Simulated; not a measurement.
Isolated molecules relaxed with PBE0-D4/def2-TZVP; ΔE leaves out vibrations. CCSD(T)/CBS adds triple-zeta CCSD(T) − MP2 to the extrapolated MP2 energy (def2 sets, frozen cores). This one scheme is used for every species. Functionals use def2-TZVPP. B3LYP here is the variant with VWN-RPA as its local correlation; programs differ in this. HSE06 is defined as in plane-wave codes. Each species was taken in one conformer, which may not be the lowest.

Reaction (silylene formation by 1,1-elimination): `C[SiH](O)O[SiH3]` → `CO[SiH3]` + `O[SiH]`

| level | ΔE (eV) |
| --- | --- |
| r2SCAN0-D4 | 4.61 |
| HSE06-D4 | 4.36 |
| B3LYP | 4.07 |
| r2SCAN0 | 4.57 |
| HSE06 | 4.27 |
| CAM-B3LYP | 4.26 |
| MP2/def2-SVP | 4.20 |
| MP2/def2-QZVPP | 4.59 |

Q: What does CCSD(T)/CBS give? (Estimate.)

A: Computed: +4.38 eV. The listed levels differ from it by 0.23, -0.02, -0.31, 0.19, -0.11, -0.12, -0.18, 0.21 eV.

Largest T1 diagnostic among the species: 0.016.

From r2SCAN to r2SCAN0 (25 % exact exchange), in def2-TZVPP and without D4, ΔE moves by +0.09 eV. The D4 term adds +0.16 eV with B3LYP and +0.09 eV with PBE0; it sums over pairs of atoms, weighted by their polarisabilities, and B3LYP, whose exchange is more repulsive, gets the larger term. Leaving LDA and LC-ωPBE aside and taking each functional with its dispersion term where it has one, the values, not all of them listed here, spread over 0.59 eV, from BLYP-D4 to r2SCAN0-D4. LDA lies +0.39 eV from PBE without D4.

CCSD(T)/CBS has its own doubt, a few kJ/mol and more with outer-core shells, so smaller differences from it don't rank the levels.

Wall-clock times of runs on species here (4 to 13 atoms): CCSD(T)/def2-SVP single point (3 runs), 0.2 to 8 s each; PBE0-D4/def2-TZVPP single point (3 runs), 0.3 to 4.1 s each; PBE0-D4/def2-TZVP relaxation (3 runs), 2.1 to 49 s each; PBE0-D4/def2-TZVP vibrational analysis (3 runs), 6 s to 3.4 min each. They ran on 2 to 4 threads of Arm Neoverse V1 or Arm Neoverse V2 (where recorded). Some hosts were shared, so the times are rough. The program was a development build.
